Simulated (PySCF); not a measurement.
These 2 structures share the formula C2H6O2Se. Level of theory: PBE0-D3(BJ)/def2-SVP geometry optimisation, gas phase (PySCF). One conformer each; no zero-point energy, no entropy. No frequencies were run at this level. Point groups hold within 0.08 Å.

Question: Order them by energy at this level, lowest first, and give relative energies in kJ/mol.
A. `CO[Se]OC` (Se(OMe)2)
B. `C[Se](C)(=O)=O`

Answer: A (0.0), B (138.3).

```csv
SMILES,E (Eh),E rel (kJ/mol),dipole (D),point group,"A, B, C (MHz)"
CO[Se]OC,-2630.75861,0.0,0.47,C2,"4768, 2561, 1911"
C[Se](C)(=O)=O,-2630.70594,138.3,5.10,–,"3801, 3584, 3578"
```

How do the relative energies change in single points at PBE0/pcSseg-1 (no added dispersion term) on the same geometries?

```json
{"SMILES": "CO[Se]OC", "PBE0-D3(BJ)/def2-SVP (kJ/mol)": "0.0", "PBE0/pcSseg-1 (kJ/mol)": "0.0", "shift": "0.0"}
{"SMILES": "C[Se](C)(=O)=O", "PBE0-D3(BJ)/def2-SVP (kJ/mol)": "138.3", "PBE0/pcSseg-1 (kJ/mol)": "119.2", "shift": "-19.1"}
```

Each column counts from its own lowest isomer. The order is unchanged; the largest shift is 19.1 kJ/mol.

Time and hardware: 4 timed runs behind this (inputs of 11 atoms) needed 15 to 47 s of wall time each, on one thread of Arm Neoverse V1 (where recorded). Some hosts were shared, so the times are rough.
